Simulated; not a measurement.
The numbers below are computed, except where a source is named.
Cf XI, configuration [Hg] 5f6 6p2. Code: a radial shooting solver on a logarithmic mesh with Libxc functionals. Model: Dirac Kohn-Sham, PBE, spin-unpolarised, spherical densities, point nucleus; open shells fill j = l - 1/2 first.

Unscreened Slater integrals over Kohn-Sham orbitals (cm^-1). Large and small components are both included. Empty in this configuration: 6p3/2.

F0(5f5/2,5f5/2): 205960
F2(5f5/2,5f5/2): 106040
F4(5f5/2,5f5/2): 70666
F0(5f5/2,6p1/2): 171520
G2(5f5/2,6p1/2): 51363
F0(5f5/2,6s1/2): 179450
G3(5f5/2,6s1/2): 51506
F0(5f5/2,5d5/2): 226580
F2(5f5/2,5d5/2): 114460
F4(5f5/2,5d5/2): 76017
G1(5f5/2,5d5/2): 140770
G3(5f5/2,5d5/2): 88211
G5(5f5/2,5d5/2): 63412
F0(5f5/2,6p3/2): 158200
F2(5f5/2,6p3/2): 68474
G2(5f5/2,6p3/2): 35363
G4(5f5/2,6p3/2): 28359
F0(6p1/2,6p1/2): 154250
F0(6p1/2,6s1/2): 159170
G1(6p1/2,6s1/2): 110830
F0(6p1/2,5d5/2): 181190
G3(6p1/2,5d5/2): 25677
F0(6p1/2,6p3/2): 145250
G2(6p1/2,6p3/2): 74626
F0(6s1/2,6s1/2): 164810
F0(6s1/2,5d5/2): 190790
G2(6s1/2,5d5/2): 35526
F0(6s1/2,6p3/2): 149000
G1(6s1/2,6p3/2): 89332
F0(5d5/2,5d5/2): 255730
F2(5d5/2,5d5/2): 135620
F4(5d5/2,5d5/2): 92791
F0(5d5/2,6p3/2): 165600
F2(5d5/2,6p3/2): 59446
G1(5d5/2,6p3/2): 16754
G3(5d5/2,6p3/2): 16794
F0(6p3/2,6p3/2): 138240
F2(6p3/2,6p3/2): 76515

The calculation behind this needed 0.19 s of wall time on one thread of Arm Neoverse V2. The host was shared, so the time is rough.
